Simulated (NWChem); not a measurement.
InH4OF; SMILES of its parts O.[InH2][F]

```xyz
7

In     0.0463     0.4953    -0.0046
H      0.2295     1.0969    -1.6087
H      0.3185     0.9900     1.6306
F     -1.3716    -1.0204     0.0017
O      1.0205    -1.6698    -0.0708
H      0.0189    -1.8547    -0.0497
H      1.3435    -1.9613     0.8035
```
Atoms are numbered in this order, from 1.

All runs: NWChem. Medium grid unless said otherwise, to which SCAN and Minnesota functionals are sensitive. Coordinates come from a PBE-D3(BJ)/def2-SVP optimisation. def2 effective core potentials on In; no spin-orbit coupling.

**Question.** Among these, which level gives the lowest value of “highest occupied level (eV)”?
A) MN15-L/def2-TZVP
B) PBE/def2-TZVP
C) BHandHLYP/def2-TZVP
D) revPBE/def2-TZVP

**Answer.** C, BHandHLYP/def2-TZVP. Values: BHandHLYP/def2-TZVP -9.81; MN15-L/def2-TZVP -7.75; PBE/def2-TZVP -7.22; revPBE/def2-TZVP -7.17
